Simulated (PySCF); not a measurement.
## Heavy-atom effects in [RuCp(CO)2(C2H2)]+, [C$_{9}$H$_{7}$O$_{2}$Ru]+

Bonds: Ru1-C2, Ru1-C3, Ru1-C4, Ru1-C5, Ru1-C6, Ru1-C12, Ru1-C14, Ru1-C16, Ru1-C17, C2-C3, C2-C6, C3-C4, C4-C5, C5-C6, C12-O13, C14-O15, C16-C17. C2 carries H7; C3 carries H8; C4 carries H9; C5 carries H10; C6 carries H11; C16 carries H18; C17 carries H19.

Total charge +1.

[PySCF 2.14.0: GIAO shieldings; PBE0/pcSseg-1 (x2c-TZVPall-2c with s functions decontracted on Ru), no solvent, Gaussian nuclear model, PBE0-D3(BJ)/def2-SVP geometry]

Equivalent atoms are averaged.

Isotropic shieldings, spin-free X2C:
```
           atoms  σ (ppm)
             Ru1      250
         O13/O15   -109.2
  C2/C3/C4/C5/C6     86.9
         C12/C14    -33.8
         C16/C17    126.4
H7/H8/H9/H10/H11    25.63
         H18/H19    26.84
```

**Question.** What does spin–orbit coupling add to each value?

**Answer.** 
```tsv
atoms	place against the nearest atom past Zn	spin change	σ, full (ppm)
Ru1	itself	+549	799
O13/O15	2 bonds away	+1.7	-107.5
C2/C3/C4/C5/C6	bonded	+1.1	88.0
C12/C14	bonded	+15.8	-18.0
C16/C17	bonded	+3.9	130.2
H7/H8/H9/H10/H11	2 bonds away	-0.18	25.44
H18/H19	2 bonds away	-0.08	26.77
```

Spin change: spin–orbit X2C less spin-free X2C; at a heavy nucleus it also holds the spin-dependent field terms, which shield all compounds of the element alike (a few ppm at F already). Among H and C the largest spin change is at C12/C14 (bonded): shielded by 15.8 ppm, so its chemical shift falls against a spin-free estimate.

**Question.** How much does spin–orbit coupling lower the total energy, and what happens to the HOMO–LUMO gap?

**Answer.** With screened-nuclear spin–orbit coupling the energy falls by 9.7 eV, nearly all of it in the cores of the heavy atoms; the gap goes from 5.99 to 5.98 eV.

Run times: of two timed runs behind this (inputs of 19 atoms), the shorter took 3.9 min of wall time and the longer 14 min, on one thread of Arm Neoverse V2. The hosts were shared with other jobs, which can slow a run.
